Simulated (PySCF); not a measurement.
Compound: methyl 2-furoate, C6H6O3.
SMILES with atom numbers: `[CH3:1][O:2][C:3](=[O:4])[c:5]1[cH:6][cH:7][cH:8][o:9]1` (hydrogens: H10, H11, H12 on C1; H13 on C6; H14 on C7; H15 on C8)

Geometry (PBE0-D3(BJ)/def2-SVP, Å), atoms numbered from 1 in this order:
```
atom  x, y, z in Å
C1     2.896   -0.121   -0.481
O2     1.491   -0.001   -0.608
C3     0.786   -0.342    0.472
O4     1.271   -0.731    1.506
C5    -0.658   -0.194    0.270
C6    -1.689   -0.439    1.139
C7    -2.881   -0.128    0.430
C8    -2.477    0.280   -0.812
O9    -1.142    0.243   -0.915
H10    3.181   -1.156   -0.243
H11    3.275    0.533    0.318
H12    3.318    0.177   -1.448
H13   -1.578   -0.799    2.159
H14   -3.906   -0.197    0.788
H15   -3.018    0.615   -1.694
```

Level of theory: PySCF, PBE0-D3(BJ)/def2-SVP geometry optimisation, gas phase.

Masses are those of the commonest isotopes; rigid-rotor values at the optimised geometry. The values belong to one conformer with, in the numbering `[CH3:1][O:2][C:3](=[O:4])[c:5]1[cH:6][cH:7][cH:8][o:9]1`, C1–O2–C3–O4 0°, O2–C3–C5–C6 180°.

Q: What are A, B and C (MHz)?

A: Ia = 110.13, Ib = 461.59, Ic = 568.52 u·Å²; 505379 MHz·u·Å²/I gives A = 4589, B = 1095, C = 888.9 MHz.

Q: Classify the top.

A: An asymmetric top. Ray's parameter κ = (2B − A − C)/(A − C) = -0.889; −1 is the prolate and +1 the oblate limit.

Q: What does the inertial defect say?

A: Not planar: Δ = Ic − Ia − Ib = -3.20 u·Å². For a rigid frame Δ = −2 Σ m c², so Σ m c² = 1.60 u·Å² lies off the ab plane, practically all of it from hydrogen. The atom farthest from that plane is 0.90 Å away.

Q: Which lines would a microwave search look for?

A: The dipole components are |μa| = 1.07 D, |μb| = 1.37 D, |μc| = 0.00 D; the mirror of this Cs structure is the ab plane, so μc vanishes by symmetry and there are no c-type lines. The squared components, which scale the intensities, stand as 0.61 : 1.00 (a : b). Some lines, for components of 0.1 D or more:

| type | branch | J(Ka,Kc) | MHz | lower level (cm⁻¹) |
| --- | --- | --- | --- | --- |
| b | R | 3(0,3) ← 2(1,2) | 2619 | 0.308 |
| b | Q | 1(1,0) ← 1(0,1) | 3700 | 0.066 |
| b | Q | 3(1,2) ← 3(0,3) | 4253 | 0.396 |
| a | R | 3(1,3) ← 2(1,2) | 5637 | 0.308 |
| a | R | 3(0,3) ← 2(0,2) | 5916 | 0.198 |
| a | R | 3(1,2) ← 2(1,1) | 6255 | 0.329 |
| b | R | 2(1,2) ← 1(0,1) | 7256 | 0.066 |
| a | R | 4(1,4) ← 3(1,3) | 7506 | 0.496 |
| a | R | 4(0,4) ← 3(0,3) | 7848 | 0.396 |
| a | R | 4(2,3) ← 3(2,2) | 7928 | 0.877 |
| b | Q | 4(2,2) ← 4(1,3) | 9910 | 0.815 |
| b | Q | 2(2,1) ← 2(1,2) | 11100 | 0.308 |
| b | Q | 3(2,2) ← 3(1,3) | 11414 | 0.496 |
| b | R | 2(2,1) ← 1(1,0) | 14656 | 0.190 |
| b | R | 3(2,2) ← 2(1,1) | 16434 | 0.329 |
| b | R | 3(2,1) ← 2(1,2) | 17096 | 0.308 |
| b | Q | 4(3,2) ← 4(2,3) | 18015 | 1.141 |
| b | R | 4(2,2) ← 3(1,3) | 19474 | 0.496 |
| b | Q | 4(4,0) ← 4(3,1) | 25162 | 1.742 |
| b | Q | 4(4,1) ← 4(3,2) | 25164 | 1.742 |
| b | R | 4(3,2) ← 3(2,1) | 25899 | 0.878 |
| b | R | 4(4,1) ← 3(3,0) | 33116 | 1.477 |
| b | R | 4(4,0) ← 3(3,1) | 33116 | 1.477 |

Q: Estimate the classical rotational partition function at 10 K, 200 K and 500 K.

A: Point group Cs, symmetry number σ = 1; q = (√π/σ)·√((kT/h)³/(ABC)), k/h = 20836.6 MHz/K: 2520 at 10 K, 226000 at 200 K, 892000 at 500 K.

No PBE0-D3(BJ)/def2-SVP frequencies stand behind this structure, so it isn't proved a minimum. These are rigid-rotor constants of the computed structure; measured ground-state constants (B0) also hold zero-point vibration. A rigid rotor knows nothing of internal rotation, which can split or shift real lines.

Time: 73 s wall; peak memory 0.75 GiB. Hardware: an Arm Neoverse V1 with one thread, no GPU, shared host with 32 logical CPUs at a one-minute load of 17. These figures are those of the optimisation.
